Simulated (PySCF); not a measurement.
# Finite-field polarisability of Nb²⁺ (niobium, charge +2)

[Kr] 4d3, high-spin 4F determinant. Calculation: PySCF 2.14, in aug-cc-pwCVDZ-PP with ECP28MDF (6s6p5d3f, 70 functions); a scalar-relativistic core potential. Frozen: 4s2 4p6. Energy changes in a uniform field (μhartree):

| axis | F (au) | HF | MP2 | CCSD | CCSD(T) |
| --- | --- | --- | --- | --- | --- |
| x | 0.0044 | -99.923 | -100.595 | -101.233 | -101.296 |
| x | 0.0088 | -399.792 | -402.485 | -405.042 | -405.295 |
| y | 0.0044 | -99.923 | -100.595 | -101.233 | -101.296 |
| y | 0.0088 | -399.792 | -402.485 | -405.042 | -405.295 |
| z | 0.0044 | -99.923 | -100.595 | -101.233 | -101.296 |
| z | 0.0088 | -399.792 | -402.485 | -405.042 | -405.295 |

**Question.** Derive α along x at CCSD(T) from the two fields.

**Answer.** With ΔE = −αF²/2 − γF⁴/24, α = −(16 ΔE(F) − ΔE(2F))/(6F²) = 10.46 bohr³.

**Question.** And the mean polarisability at each level?

**Answer.** HF 10.32, MP2 10.39, CCSD 10.46, CCSD(T) 10.46 bohr³.

A double-zeta set is small for polarisabilities.
